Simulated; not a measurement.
All-electron atom: neutral cerium in [Xe] 4f1 5d2 6s1 (not the ground configuration).

All-electron calculation, scalar-relativistic Kohn-Sham, TASK exchange with Perdew-Wang LDA correlation, spin-polarised, spherical densities, finite nucleus; open shells are filled with parallel spins first (spin-orbit coupling, left out, can overturn this in heavy ions); meta-GGA in the generalised Kohn-Sham scheme; Fermi nuclear charge, rms radius 4.8771 fm. Program: a radial shooting solver on a logarithmic mesh with Libxc functionals.

Energy parts (eV):
| part | energy |
|---|---|
| total | -241078.20 |
| kinetic | 255472.24 |
| electron-nucleus | -584053.38 |
| Hartree | 93162.13 |
| exchange-correlation | -5659.18 |

Orbitals (lengths in bohr, moments of r in powers of bohr):
orbital  occ.  eigenvalue (eV)   <1/r>      <r>      <r^4>
1s up       1        -40334.74   63.30  0.02459  1.783e-06
1s down     1        -40334.74   63.30  0.02459  1.783e-06
2s up       1        -6482.703   14.60   0.1053  0.0002946
2s down     1        -6482.630   14.60   0.1053  0.0002946
2p up       3        -5804.632   13.82  0.09244  0.0002157
2p down     3        -5804.581   13.82  0.09244  0.0002156
3s up       1        -1403.373   5.309   0.2787    0.01197
3s down     1        -1402.969   5.310   0.2787    0.01196
3p up       3        -1186.838   5.025   0.2767    0.01250
3p down     3        -1186.426   5.026   0.2767    0.01249
3d up       5        -878.3832   4.760   0.2537    0.01039
3d down     5        -878.0268   4.761   0.2536    0.01038
4s up       1        -286.9842   2.208   0.6393     0.3102
4s down     1        -285.8263   2.207   0.6393     0.3104
4p up       3        -215.6426   2.038   0.6764     0.4067
4p down     3        -214.4731   2.038   0.6764     0.4068
4d up       5        -112.1930   1.778   0.7456     0.6838
4d down     5        -110.9703   1.778   0.7454     0.6834
4f up       1          -3.2531   1.204    1.123      10.43
5s up       1         -41.6132  0.8638    1.541      10.77
5s down     1         -40.1915  0.8686    1.531      10.33
5p up       3         -23.5685  0.7340    1.794      21.54
5p down     3         -21.8637  0.7469    1.757      18.73
5d up       2          -2.3767  0.4351    3.072      269.5
6s up       1          -4.0551  0.2916    4.332      668.0

The highest occupied level is 5d up at -2.377 eV. The spin density at the nucleus is 15.59 e/bohr^3 (1s 0.29, 2s -0.26, 3s -1.92, 4s 0.32, 5s -2.18, 6s 19.33). Summed over all electrons, <r^2> = 84.68 bohr^2, which gives a Langevin (diamagnetic) susceptibility term of -67.1 x 10^-6 cm^3/mol.

Empty levels of this run are not shown, since the potential may be unsettled where no density lies.

Time and hardware: the calculation behind this needed 0.4 s (wall time) on one thread (processor not recorded).
